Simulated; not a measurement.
Results at the PBE0-D4/def2-TZVP geometry: LUMO energy (B3LYP/def2-TZVPP) 0.11 eV; HOMO–LUMO gap (PBE0/def2-TZVPP) 9.07 eV; size of the dipole moment (PBE/def2-TZVPP) 1.78 D.

Each molecule was computed in one conformer, which needn't be the lowest.

**Question.** Which molecule gave them?
A. `[OH][In]([F])[CH2]F`
B. `OC[SiH](F)CF`
C. `CC(O)(F)[SiH2]F`
D. `OC(F)([SiH3])CF`

**Answer.** D. The others give `[OH][In]([F])[CH2]F`: -1.98, 6.74, 3.34; `OC[SiH](F)CF`: -0.37, 7.65, 1.11; `CC(O)(F)[SiH2]F`: -0.13, 8.66, 1.80.

B3LYP here is the variant with VWN-RPA as its local correlation; programs differ in this.

Wall time of a run on species here: PBE0-D4/def2-TZVP vibrational analysis, 4.3 min. It ran on 4 threads (processor not recorded). Development build of the program.
